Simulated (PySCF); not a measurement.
C₄H₁₂Al₂F₂, singlet, geometry from GFN2-xTB (such geometries of metal compounds can be far from the true shape). Base run: B3LYP/STO-3G in PySCF.

Geometry (Å):
```xyz
20

Al     1.4397    -0.0136     0.0195
Al    -1.4392     0.0131    -0.0190
F      0.0119     1.1669     0.0043
C      2.1863    -0.0266     1.8555
H      1.9074    -0.9176     2.4278
H      1.8706     0.8334     2.4556
H      3.2785    -0.0036     1.8340
C      2.1518    -0.0143    -1.8307
H      2.8380    -0.8445    -2.0186
H      2.7106     0.8955    -2.0674
H      1.3538    -0.0927    -2.5786
F     -0.0117    -1.1672     0.0011
C     -2.1600     0.0205     1.8276
H     -2.8156    -0.8315     2.0273
H     -2.7540     0.9125     2.0449
H     -1.3638    -0.0151     2.5807
C     -2.1787     0.0213    -1.8580
H     -1.9633    -0.8985    -2.4118
H     -1.7995     0.8444    -2.4731
H     -3.2665     0.1227    -1.8421
```
All else is at PySCF's defaults.
Base energy -833.86780 Eh.

Each row names what was changed in the base input (with any setting that the change needs).

| change | ΔE vs base (eV) | <S^2> | SCF cycles |
|---|---|---|---|
| base | 0.00 | 0.000 | 8 |
| charge = 0; multiplicity = 3 | 9.29 | 2.005 | 16 |
| charge = 1; multiplicity = 2 | 6.96 | 0.754 | 12 |
| reference = unrestricted | 0.00 | 0.000 | 9 |
| charge = -1; multiplicity = 2 | 8.28 | 0.751 | 15 |
| charge = 0; multiplicity = 5 | 18.76 | 6.005 | 16 |
| charge = 1; multiplicity = 4 | 16.06 | 3.762 | 13 |
| charge = 1; multiplicity = 4; reference = restricted open-shell | [?] | 3.750 | 14 |
| charge = -1; multiplicity = 2; reference = restricted open-shell | [?] | 0.750 | 13 |
| charge = 1; multiplicity = 2; reference = restricted open-shell | 6.98 | 0.750 | 13 |
| charge = 0; multiplicity = 5; reference = restricted open-shell | 18.97 | 6.000 | 22 |
| charge = 2; multiplicity = 1 | 19.93 | 0.000 | 14 |

Task: What belongs in the gaps?

Result: 
- charge = 1; multiplicity = 4; reference = restricted open-shell, ΔE vs base (eV): 16.13
- charge = -1; multiplicity = 2; reference = restricted open-shell, ΔE vs base (eV): 8.29

Open shells are given as the SCF converged; they aren't shown to be the lowest states, and a large step between rows can be another state.

All states are at the same geometry, so the differences are vertical. Another spin state of an ion may lie lower. Anions depend strongly on diffuse functions, and one that lies above the neutral species isn't bound at this level. A row whose <S^2> is well above S(S+1) is a mixture of spin states.
